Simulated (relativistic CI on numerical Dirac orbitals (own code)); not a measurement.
# Electric-dipole transitions in Bh LXXII

These numbers are calculated, not measured: Dirac-Coulomb-Breit CI, KLI orbitals optimised for each configuration, model QED, unscaled Slater integrals (own radial code, finite nucleus).

Configuration list (outside the closed core [Ar] 3d10): 4s²4p⁶, 4s²4p⁵4d, 4s²4p⁵4f, 4s4p⁶4d, 4s4p⁶4f, 4s²4p⁵5s, 4p⁶4d4f, 4s²4p⁵5p, 4s²4p⁵5d, 4s4p⁶5s, 4s²4p⁵5f, 4s²4p⁵5g, 4s4p⁶5p, 4p⁶4f5s, 4s4p⁶5d, 4s²4p⁵6s, 4s4p⁶5f, 4s²4p⁵6p, 4s4p⁶5g, 4s²4p⁵6d, 4s²4p⁵6f, 4p⁶4d², 4p⁵4d³, 4p⁵4d²4f, 4p⁵4d²5s, 4p⁵4d²5p, 4p⁶4f², 4p⁵4d4f², 4p⁵4f³, 4p⁵4f²5s, 4p⁵4f²5p, 4p⁶4d5s, 4p⁵4d4f5s, 4p⁵4d5s², 4p⁵4d5s5p. Double excitations out of closed p, d and f shells are left out; levels of such configurations are missing from the list, as are those of other unlisted configurations, and high levels can miss mixing partners. These lack a partner that the ground configuration has and come out too high: 4s²4p⁵5d, 4s²4p⁵5f, 4s²4p⁵5g, 4s²4p⁵6s, 4s²4p⁵6p.

| λ vac (nm) | Lower | Upper | A (s⁻¹) | E lower (10³ cm⁻¹) | E upper (10³ cm⁻¹) |
| --- | --- | --- | --- | --- | --- |
| 0.51797 | 4s²4p⁶ ¹S0 [1] | 4s²4p⁵5d ¹P°1 [47] | 8.42e+13 | 0.0 | 19306.0 |
| 0.54914 | 4s²4p⁵4d ³P°1 [3] | 4s²4p⁵5f ³D2 [56] | 4.60e+13 | 2278.4 | 20488.8 |
| 0.54963 | 4s²4p⁵4d ³D°2 [5] | 4s²4p⁵5f ³F3 [57] | 5.96e+13 | 2316.9 | 20511.0 |
| 0.55002 | 4s²4p⁵4d ³F°3 [4] | 4s²4p⁵5f ³G4 [55] | 7.44e+13 | 2295.2 | 20476.5 |
| 0.57716 | 4s²4p⁵4d ³P°2 [20] | 4s²4p⁵5f ³D3 [236] | 7.50e+13 | 9053.3 | 26379.6 |
| 0.57717 | 4s²4p⁵4d ³F°4 [6] | 4s²4p⁵5f ³G5 [58] | 8.24e+13 | 3307.0 | 20632.8 |
| 0.57748 | 4s²4p⁵4d ¹D°2 [7] | 4s²4p⁵5f ¹F3 [60] | 6.81e+13 | 3342.6 | 20659.1 |
| 0.57769 | 4s²4p⁵4d ³F°3 [21] | 4s²4p⁵5f ³G4 [237] | 8.23e+13 | 9087.4 | 26397.7 |
| 0.57919 | 4s²4p⁵4d ³D°3 [8] | 4s²4p⁵5f ³F4 [61] | 7.28e+13 | 3414.1 | 20679.7 |
| 0.58858 | 4s²4p⁵4d ¹P°1 [9] | 4s²4p⁵5f ¹D2 [59] | 6.49e+13 | 3656.2 | 20646.3 |
| 0.64430 | 4s²4p⁵4f ³D1 [10] | 4s²4p⁵5g ³F°2 [68] | 1.18e+14 | 5944.8 | 21465.5 |
| 0.64567 | 4s²4p⁵4f ³D2 [12] | 4s²4p⁵5g ³F°3 [70] | 1.09e+14 | 6026.9 | 21514.8 |
| 0.64583 | 4s²4p⁵4f ³G4 [11] | 4s²4p⁵5g ³H°5 [69] | 1.41e+14 | 6017.1 | 21501.1 |
| 0.64606 | 4s²4p⁵4f ³F3 [13] | 4s²4p⁵5g ³G°4 [71] | 1.26e+14 | 6064.9 | 21543.2 |
| 0.65661 | 4s²4p⁵4f ³G5 [14] | 4s²4p⁵5g ³H°6 [72] | 1.44e+14 | 6321.7 | 21551.6 |
| 0.65670 | 4s²4p⁵4f ¹F3 [15] | 4s²4p⁵5g ¹G°4 [73] | 1.32e+14 | 6367.3 | 21595.1 |
| 0.65768 | 4s²4p⁵4f ³F4 [16] | 4s²4p⁵5g ³G°5 [75] | 1.35e+14 | 6415.9 | 21620.8 |
| 0.65822 | 4s²4p⁵4f ¹D2 [17] | 4s²4p⁵5g ¹F°3 [74] | 1.27e+14 | 6420.7 | 21613.2 |
| 0.70233 | 4s²4p⁶ ¹S0 [1] | 4s²4p⁵5s ¹P°1 [35] | 4.15e+13 | 0.0 | 14238.3 |
| 1.2142 | 4s²4p⁶ ¹S0 [1] | 4s²4p⁵4d ³D°1 [19] | 3.10e+13 | 0.0 | 8236.1 |
| 1.3119 | 4s²4p⁵4d ¹D°2 [7] | 4s4p⁶4d ¹D2 [25] | 1.27e+13 | 3342.6 | 10964.9 |
| 1.3222 | 4s²4p⁵4d ³F°3 [4] | 4s4p⁶4d ³D2 [23] | 2.19e+13 | 2295.2 | 9858.5 |
| 1.3245 | 4s²4p⁵4f ³G5 [14] | 4s4p⁶4f ³F°4 [32] | 1.98e+13 | 6321.7 | 13871.8 |
| 1.3246 | 4s²4p⁵4f ³G4 [11] | 4s4p⁶4f ³F°3 [31] | 2.04e+13 | 6017.1 | 13566.6 |
| 1.3256 | 4s²4p⁵4d ³F°4 [6] | 4s4p⁶4d ³D3 [24] | 1.96e+13 | 3307.0 | 10851.0 |
| 1.3279 | 4s²4p⁵4d ³P°1 [3] | 4s4p⁶4d ³D1 [22] | 1.38e+13 | 2278.4 | 9809.0 |
| 1.3447 | 4s²4p⁵4d ³D°3 [8] | 4s4p⁶4d ³D3 [24] | 8.58e+12 | 3414.1 | 10851.0 |
| 2.6868 | 4s²4p⁵4d ³F°3 [4] | 4s²4p⁵4f ³G4 [11] | 1.74e+12 | 2295.2 | 6017.1 |
| 2.7350 | 4s²4p⁶ ¹S0 [1] | 4s²4p⁵4d ¹P°1 [9] | 4.71e+12 | 0.0 | 3656.2 |
| 3.3170 | 4s²4p⁵4d ³F°4 [6] | 4s²4p⁵4f ³G5 [14] | 9.97e+11 | 3307.0 | 6321.7 |

Terms are leading LS components. Brackets give the number of a level in order of energy, since labels repeat. The list gives strong lines, with weight on those to low levels, without lines whose two gauges differ by over a factor of 2.5, among the lowest 400 of 2891 levels, so that lines to higher ones, which can be the strongest, are missing. Levels whose partners in the same complex of configurations lie outside the list can be far off, and so can their lines. Rates are taken at the computed energies, electric ones in the length gauge.

At this charge energies of transitions that change n are usually good to better than 1 %, and those within a shell (Δn = 0) to a few per cent.

LS names give the leading component of a level, which can be under half, so a name can repeat, a term be missing and a line seem to break the LS rules.

Run time: the run behind this needed 2.8 s (wall time) on one thread of AMD EPYC 9R45 (Zen 5). The host was shared with other jobs.
